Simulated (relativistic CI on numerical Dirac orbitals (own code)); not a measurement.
Level scheme of Mt¹⁰³⁺

Computed by Dirac-Coulomb-Breit CI, separate exchange-only KLI orbitals for each configuration, model QED (radiative potential, 1s self-energy scaled to tabulated hydrogen-like ionisation energies), unscaled Slater integrals (own radial code, finite nucleus).

Configuration list (outside the closed core 1s2): 2s2.2p2, 2s.2p3, 2p4, 2s2.2p.3s, 2s2.2p.3p, 2s2.2p.3d, 2p3.3s, 2p3.3p, 2s.2p2.3s, 2p3.3d, 2s.2p2.3p, 2s2.2p.4s, 2s2.2p.4p, 2s.2p2.3d, 2s2.3s2, 2s2.2p.4d, 2s2.2p.4f, 2s2.3s.3p, 2s2.3s.3d, 2s2.2p.5s, 2s2.3p2, 2s2.2p.5p, 2s2.2p.5d, 2s2.2p.5f, 2s2.2p.5g, 2s2.3p.3d, 2s2.3d2, 2s.2p.3s2, 2s.2p2.4s, 2s.2p2.4p, 2s.2p.3s.3p, 2s.2p2.4d, 2s.2p2.4f, 2s.2p.3s.3d, 2s.2p.3p2, 2s.2p.3p.3d. Levels of other configurations are missing.

The lowest level is 2s2.2p2 3P_0, with 67 % of that term; Hund's rules for 2s2.2p2 give 3P with J = 0, in agreement.

```csv
No.,Configuration,Term,J,E (Ry),%,Next component (%),Lifetime (s)
1,2s2.2p2,3P,0,0.00,67,33 1S,
2,2s2.2p2,3P,1,708.59,100,,2.17e-13
3,2s2.2p2,1D,2,709.35,66,34 3P,6.77e-12
4,2s.2p3,3P°,2,749.98,50,23 5S°,9.24e-12
5,2s.2p3,1P°,1,761.71,33,28 3D°,1.12e-15
6,2s2.2p2,3P,2,1426.41,66,33 1D,6.57e-14
7,2s2.2p2,1S,0,1434.92,66,33 3P,6.37e-14
8,2s.2p3,5S°,2,1457.13,51,45 3D°,4.41e-15
9,2s.2p3,3D°,3,1459.93,100,,4.68e-15
10,2s.2p3,3P°,0,1470.99,100,,1.45e-15
11,2s.2p3,1D°,2,1473.44,74,22 3D°,7.44e-16
12,2s.2p3,3S°,1,1473.61,53,43 3D°,7.47e-16
13,2s.2p3,3P°,1,1474.00,64,32 1P°,1.36e-15
14,2p4,3P,2,1517.31,66,33 1D,7.59e-16
15,2p4,1S,0,1525.94,66,33 3P,7.31e-16
16,2s2.2p.3s,3P°,0,2066.58,100,,5.14e-16
17,2s2.2p.3s,3P°,1,2066.72,67,33 1P°,4.48e-16
18,2s2.2p.3p,3D,1,2077.44,74,22 1P,3.21e-14
19,2s2.2p.3p,3P,0,2085.96,66,33 1S,1.50e-14
20,2s.2p2.3s,5P,1,2105.89,38,33 3S,5.12e-16
21,2s.2p2.3s,3P,0,2112.31,66,32 1S,5.37e-16
22,2s.2p2.3p,3P°,1,2118.41,33,19 5D°,2.91e-16
23,2s.2p2.3p,3P°,0,2119.02,55,38 5D°,2.66e-14
24,2s.2p3,3P°,2,2183.88,50,21 5S°,1.48e-15
25,2s.2p3,1P°,1,2195.58,34,27 3D°,6.20e-16
26,2p4,3P,1,2231.79,100,,4.93e-16
27,2p4,1D,2,2232.55,67,33 3P,4.98e-16
28,2s2.2p.3p,3D,2,2290.43,50,33 1D,7.05e-15
29,2s2.2p.3p,3P,1,2290.68,50,30 3S,7.69e-15
30,2s2.2p.3d,3F°,2,2297.73,75,20 1D°,7.33e-16
31,2s2.2p.3d,3D°,1,2299.75,50,33 1P°,7.91e-17
32,2s.2p2.3p,3P°,2,2329.91,38,17 5P°,5.32e-15
33,2s.2p2.3p,3D°,1,2331.11,28,27 3P°,6.21e-16
34,2s.2p2.3d,3D,1,2337.50,49,32 5F,7.60e-16
35,2s.2p2.3d,3D,2,2337.61,30,18 3F,6.64e-16
36,2s2.2p.3d,3F°,3,2342.73,45,33 1F°,1.31e-16
37,2s2.2p.3d,3P°,2,2342.75,48,35 3D°,1.31e-16
38,2s.2p2.3d,3D,3,2381.30,40,15 5D,1.31e-16
39,2s.2p2.3d,3D,2,2383.08,27,24 3F,1.29e-16
40,2s2.2p.4s,3P°,1,2761.73,67,33 1P°,6.74e-16
41,2s2.2p.4s,3P°,0,2761.73,100,,7.28e-16
42,2s2.2p.4p,3D,1,2766.07,74,22 1P,1.24e-15
43,2s2.2p.4p,3P,0,2769.07,67,33 1S,1.26e-15
44,2s2.2p.3s,3P°,2,2787.62,99,1 2p3.3s 3P°,7.22e-16
45,2s2.2p.3s,1P°,1,2788.88,66,33 3P°,3.69e-16
```

Energies count from the lowest computed level; ° marks odd parity; lifetimes are radiative, by E1, M1, E2, M2 decay to levels of this space only.

The mean weight of the leading LS term, summed over parents, in these 45 levels is 62 %, and that of the leading jj configuration (from the same eigenvectors) 100 %, so jj coupling describes them better and the LS labels are nominal.

At this charge energies of transitions that change n are usually good to better than 1 %, and those within a shell (Δn = 0) to a few per cent.

LS names give the leading component of a level, which can be under half, so a name can repeat, a term be missing and a line seem to break the LS rules.

Run time: the run behind this took 3.9 s on one thread (processor not recorded).
